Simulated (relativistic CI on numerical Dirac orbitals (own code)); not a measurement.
Method of calculation: Dirac-Coulomb-Breit CI, KLI orbitals optimised for each configuration, QED by a radiative potential, unscaled Slater integrals (own radial code, finite nucleus).

Configurations in the expansion (outside the closed core [Ar] 3d10): 4s²4p⁶4d¹⁰, 4s²4p⁶4d⁹4f, 4s²4p⁵4d¹⁰4f, 4s4p⁶4d¹⁰4f, 4s²4p⁶4d⁹5s, 4s²4p⁶4d⁹5p, 4s²4p⁶4d⁹5d, 4s²4p⁵4d¹⁰5s, 4s²4p⁶4d⁹5f, 4s²4p⁵4d¹⁰5p, 4s²4p⁶4d⁹5g, 4s²4p⁶4d⁹6s, 4s²4p⁵4d¹⁰5d, 4s4p⁶4d¹⁰5s, 4s²4p⁶4d⁹6p, 4s²4p⁵4d¹⁰5f, 4s²4p⁶4d⁹6d, 4p⁶4d¹⁰4f², 4p⁶4d⁹4f³, 4p⁵4d¹⁰4f³, 4p⁶4d⁹4f²5s, 4p⁶4d⁹4f²5p, 4p⁶4d⁹4f²5d. Double excitations out of closed p, d and f shells are left out; levels of such configurations are missing from the list, as are those of other unlisted configurations, and high levels can miss mixing partners. These lack a partner that the ground configuration has and come out too high: 4s²4p⁵4d¹⁰5s, 4s²4p⁶4d⁹5f, 4s²4p⁵4d¹⁰5p, 4s²4p⁶4d⁹5g, 4s²4p⁶4d⁹6s.

At this charge energies of transitions that change n are usually good to better than 1 %, and those within a shell (Δn = 0) to a few per cent.

Outline of the computed level scheme of Lr LVIII. Lowest level of each configuration: 4s²4p⁶4d¹⁰ ¹S0 at 0.00 eV; 4s²4p⁶4d⁹4f ³P°0 at 332.37 eV; 4s²4p⁵4d¹⁰4f ³D1 at 752.38 eV; 4s²4p⁶4d⁹5s ³D3 at 1027.15 eV; 4s²4p⁶4d⁹5p ³P°2 at 1122.66 eV.

Some strong electric-dipole decays among the lowest 45 levels: 4s²4p⁵4d¹⁰4f ³G3 → 4s²4p⁶4d⁹4f ³H°4 (1.7e+13 s⁻¹); 4s²4p⁵4d¹⁰4f ³G4 → 4s²4p⁶4d⁹4f ³H°5 (1.7e+13 s⁻¹); 4s²4p⁶4d⁹5p ¹P°1 → 4s²4p⁶4d¹⁰ ¹S0 (1.6e+13 s⁻¹); 4s²4p⁶4d⁹5p ³D°1 → 4s²4p⁶4d¹⁰ ¹S0 (1.2e+13 s⁻¹); 4s²4p⁶4d⁹4f ¹P°1 → 4s²4p⁶4d¹⁰ ¹S0 (1.2e+13 s⁻¹); 4s²4p⁵4d¹⁰4f ³F2 → 4s²4p⁶4d⁹4f ³F°2 (1.0e+13 s⁻¹); 4s²4p⁵4d¹⁰4f ³D3 → 4s²4p⁶4d⁹4f ³F°3 (9.5e+12 s⁻¹); 4s²4p⁵4d¹⁰4f ³D3 → 4s²4p⁶4d⁹4f ³P°2 (8.9e+12 s⁻¹).

LS names give the leading component of a level, which can be under half, so a name can repeat, a term be missing and a line seem to break the LS rules.

Run time: the calculation behind this needed 4.1 s of wall time on one thread of Arm Neoverse V1. The host was shared with other jobs.
